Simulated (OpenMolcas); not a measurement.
## Levels of At3+ by method

```
Program             : OpenMolcas
Basis               : ANO-R2 [8s7p5d3f1g]
Scalar Hamiltonian  : X2C, finite nucleus
Active space        : 4 electrons in 4 orbitals (6s 6p)
State averaging     : 2S+1 = 3 even, 6 roots; 2S+1 = 1 even, 12 roots; 2S+1 = 5 odd, 1 root; 2S+1 = 3 odd, 9 roots; 2S+1 = 1 odd, 8 roots
Spin-orbit coupling : state interaction with AMFI integrals over the reference wave functions, term energies averaged over their components
```

Methods on the same reference wave functions:
A. CASSCF
B. SS-CASPT2, IPEA 0.25 Eh, imaginary shift 0.1 Eh (closed shells correlated: 5d)
C. MS-CASPT2, IPEA 0.25 Eh, imaginary shift 0.1 Eh (closed shells correlated: 5d)

Energies in eV above 6s2 6p2 3P0.

```csv
Level,A,B,C
6s2 6p2 3P0,0.0000,0.0000,0.0000
6s2 6p2 3P1,2.7422,2.727,2.744
6s2 6p2 1S0,8.4779,8.531,8.515
6s 6p3 5S* 2 [69 %],12.8181,13.842,13.888
6s 6p3 3D* 1 [66 %],16.8725,15.891,15.936
6s 6p3 3D* 2 [68 %],17.3039,16.773,16.818
6s 6p3 3D* 3,18.4141,17.520,17.566
6s 6p3 3P* 0,19.8422,19.364,19.409
6s 6p3 3P* 1 [54 %],20.3391,19.516,19.562
6s 6p3 1P* 1 [57 %],26.6832,24.471,24.517
6p4 3P2 [69 %],34.4435,32.346,32.394
6p4 3P0 [55 %],36.1881,33.910,34.001
6p4 3P1,37.5462,35.739,35.813
6p4 1D2 [69 %],38.6133,35.899,35.973
```

Between B and C the level of the table that moves most is 6p4 3P0 [55 %], by 730 cm-1 (lowest in B, highest in C). Moves below CASPT2's spread within the term are not significant.

The lowest spin-free term lies below A's lowest term by 0.472 hartree in B, 0.473 hartree in C.

CASPT2 breaks the degeneracy within a term, and the mean is taken; among the terms shown or strongly mixed into the levels shown the widest spread is 1100 cm-1 (6s 6p3 3D*, C). Over all roots computed the reference weight is 0.82 to 0.94 in B, 0.82 to 0.94 in C; the roots of lowest weight are the least certain, and an intruder state may touch them. Terms of s pⁿ other than that of highest spin mix with s² pⁿ⁻² d, which this space lacks; all of them can be thousands of cm-1 off, and some have no real level of that name. Spin-orbit splittings of 6p shells tend to come out small when the coupling is added on scalar orbitals. Levels of configurations outside the active space are missing. The table leaves out levels that lie high or whose names do not pair safely across all columns.

A share in square brackets marks a mixed level and gives the weight of the term that names it, the lowest over the columns. * marks odd parity.

Run times: 3 timed runs behind this took 5 to 13 s of wall time each, on one thread (processor not recorded).
